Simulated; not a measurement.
Ce2+, 56 electrons, occupied as [Xe] 4f2.

All-electron calculation, scalar-relativistic Kohn-Sham, exchange-only LDA, spin-polarised, spherical densities, finite nucleus; open shells are filled with parallel spins first (spin-orbit coupling, left out, can overturn this in heavy ions); Fermi nuclear charge, rms radius 4.8771 fm. Program: a radial shooting solver on a logarithmic mesh with Libxc functionals.

Energy parts (eV):
total: -240748.50
kinetic: 255199.04
electron-nucleus: -583227.03
Hartree: 92641.08
exchange: -5361.60

Orbitals (lengths in bohr, moments of r in powers of bohr; r(max) is where P^2 peaks):
| orbital | occ. | eigenvalue (eV) | r(max) |
|---|---|---|---|
| 1s up | 1 | -40228.71 | 0.01576 |
| 1s down | 1 | -40228.71 | 0.01576 |
| 2s up | 1 | -6445.442 | 0.08915 |
| 2s down | 1 | -6445.435 | 0.08915 |
| 2p up | 3 | -5776.387 | 0.07169 |
| 2p down | 3 | -5776.383 | 0.07169 |
| 3s up | 1 | -1389.784 | 0.2549 |
| 3s down | 1 | -1389.303 | 0.2549 |
| 3p up | 3 | -1176.915 | 0.2494 |
| 3p down | 3 | -1176.437 | 0.2494 |
| 3d up | 5 | -873.5623 | 0.2051 |
| 3d down | 5 | -873.1861 | 0.2050 |
| 4s up | 1 | -284.5794 | 0.5936 |
| 4s down | 1 | -283.1753 | 0.5934 |
| 4p up | 3 | -215.2272 | 0.6200 |
| 4p down | 3 | -213.7989 | 0.6198 |
| 4d up | 5 | -115.4450 | 0.6544 |
| 4d down | 5 | -113.9888 | 0.6540 |
| 4f up | 2 | -12.2079 | 0.7296 |
| 4f down | 0 | -10.9224 | 0.7301 |
| 5s up | 1 | -49.2249 | 1.384 |
| 5s down | 1 | -48.1223 | 1.388 |
| 5p up | 3 | -32.3468 | 1.568 |
| 5p down | 3 | -31.4416 | 1.577 |

The highest occupied level is 4f up at -12.208 eV. The spin density at the nucleus is -0.480 e/bohr^3 (1s 0.006, 2s -0.139, 3s -2.235, 4s -0.766, 5s 2.653).

The run behind this took 0.23 s on one thread (processor not recorded).
